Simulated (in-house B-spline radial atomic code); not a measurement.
Ionisation energies along the 98-electron series, configuration [Rn] 5f12, as differences of self-consistent energies. NIST's values go from ground level to ground level; the uncertainty of those that are theory runs from under 0.1 % in few-electron ions to several per cent in heavy many-electron ones. Computed with an all-electron radial atomic-structure program (B-spline basis): non-relativistic Hartree-Fock, average of the configuration, point nuclei.

This level leaves out relativity, spin-orbit splitting included, which matters for heavy ions.

| ion | configuration after | ionisation energy (eV) | IE/(q+1)² (eV) | -ε less Coulomb ΔSCF (eV) | tabulated value (eV) | tabulated kind | computed minus tabulated (eV) |
| --- | --- | --- | --- | --- | --- | --- | --- |
| Fm2+ | [Rn] 5f11 | 32.21 | 3.5794 | 3.8345 | 23.2 | semi-empirical | 9.01 |
| Md3+ | [Rn] 5f11 | 51.09 | 3.1928 | 3.6821 | 40 | semi-empirical | 11.09 |
| No4+ | [Rn] 5f11 | 71.72 | 2.8688 | - | 60 | tabulated theory | 11.72 |
| Lr5+ | [Rn] 5f11 | 94.00 | 2.611 | - | 80 | tabulated theory | 14.00 |
| Rf6+ | [Rn] 5f11 | 117.83 | 2.4047 | - | 102 | tabulated theory | 15.83 |
| Db7+ | [Rn] 5f11 | 143.15 | 2.2368 | - | 126 | tabulated theory | 17.15 |
| Sg8+ | [Rn] 5f11 | 169.91 | 2.0977 | - | 152 | tabulated theory | 17.91 |
| Bh9+ | [Rn] 5f11 | 198.07 | 1.9807 | - | 178 | tabulated theory | 20.07 |
| Hs10+ | [Rn] 5f11 | 227.59 | 1.8809 | - | 206.1 | tabulated theory | 21.49 |
| Mt11+ | [Rn] 5f11 | 258.44 | 1.7947 | - | 235.9 | tabulated theory | 22.54 |
| Ds12+ | [Rn] 5f11 | 290.60 | 1.7195 | - | 266 | tabulated theory | 24.60 |

Timing: 22 timed runs behind this took 0.09 to 0.32 s of wall time each (median 0.15 s), on one thread (processor not recorded).
